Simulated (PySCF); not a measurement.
# Removing the step error of a finite difference

System: HIMg, singlet, geometry from GFN2-xTB (such geometries of metal compounds can be far from the true shape) (core potentials on I). Level: CAMB3LYP/def2-SVP, polarisability in PySCF. Sums are taken with unrounded values, so a last digit can differ.

Second differences of the energy in a field along z gave a polarisability along z of 70.496 bohr³ at step 0.02 and 73.401 bohr³ at step 0.05 (atomic units).

Question: Extrapolate to zero step.

Answer: The leading error of a symmetric difference goes as h², so A(h) = A0 + c h². Then c = (73.401 - (70.496))/(0.05² - 0.02²) = 1380 (atomic units) and A0 = 70.496 - c × 0.02² = 69.943 bohr³. The analytic value from the same program and level is 69.982 bohr³: the smaller step missed it by 0.514, the extrapolation by -0.039.
